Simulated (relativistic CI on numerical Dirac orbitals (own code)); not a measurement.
Slater and spin-orbit integrals, Fl42+

Method of calculation: Dirac-Coulomb-Breit CI, separate exchange-only KLI orbitals for each configuration, model QED (radiative potential, 1s self-energy scaled to tabulated hydrogen-like ionisation energies up to Z = 110 and extrapolated), unscaled Slater integrals (own radial code, finite nucleus).

Slater integrals F^k, G^k are unscaled and averaged over j, outside the closed core [Kr] 4d10 4f14; ζ comes from projecting the Hamiltonian with its Breit term on Σ l·s of the shell.

- 5s2 5p6 5d4: F^2(5d,5d) = 204470, F^4(5d,5d) = 141860, ζ(5d) = 144430 cm⁻¹; <r>(5d) = 0.5036, <r^2>(5d) = 0.2857 (bohr units).
- 5s2 5p6 5d3 5f: F^2(5d,5d) = 204450, F^4(5d,5d) = 141850, ζ(5d) = 144640, F^2(5d,5f) = 197840, F^4(5d,5f) = 135900, G^1(5d,5f) = 242110, G^3(5d,5f) = 157270, G^5(5d,5f) = 115860, ζ(5f) = 27640 cm⁻¹; <r>(5d) = 0.5036, <r^2>(5d) = 0.2857, <r>(5f) = 0.5223, <r^2>(5f) = 0.3096 (bohr units).
- 5s2 5p5 5d5: ζ(5p) = 1.5254e+06, F^2(5d,5d) = 204540, F^4(5d,5d) = 141910, F^2(5p,5d) = 209800, G^1(5p,5d) = 254830, G^3(5p,5d) = 163520, ζ(5d) = 144950 cm⁻¹; <r>(5p) = 0.4639, <r^2>(5p) = 0.2421, <r>(5d) = 0.5034, <r^2>(5d) = 0.2854 (bohr units).

(1) Give the Racah parameters of the d shell in 5s2 5p6 5d4.

Averages of the first 10 configurations, taken without configuration mixing, which lowers the lowest level and can move excited configurations by several eV; other configurations of the list can lie among them:

```csv
Configuration,Parity,States,Average energy above the lowest level (eV)
5s2 5p6 5d4,even,210,110.0
5s2 5p6 5d3 5f,odd,1680,356.4
5s2 5p5 5d5,odd,1512,413.1
5s2 5p6 5d3 5g,even,2160,583.0
5s2 5p6 5d3 6s,even,240,424.8
5s 5p6 5d5,even,504,727.6
5s2 5p6 5d2 5f 6s,odd,1260,672.4
5s2 5p6 5d3 6p,odd,720,566.7
5s 5p6 5d4 5f,odd,5880,972.5
5s2 5p6 5d2 6s 6p,odd,540,883.0
```

Results:

(1) B = F²/49 − 5F⁴/441 = 2564 cm⁻¹ and C = 35F⁴/441 = 11259 cm⁻¹.

Run time: the calculation behind this needed 2 s of wall time on one thread of Intel Xeon Platinum 8488C (Sapphire Rapids). The host was shared, so the time is rough.
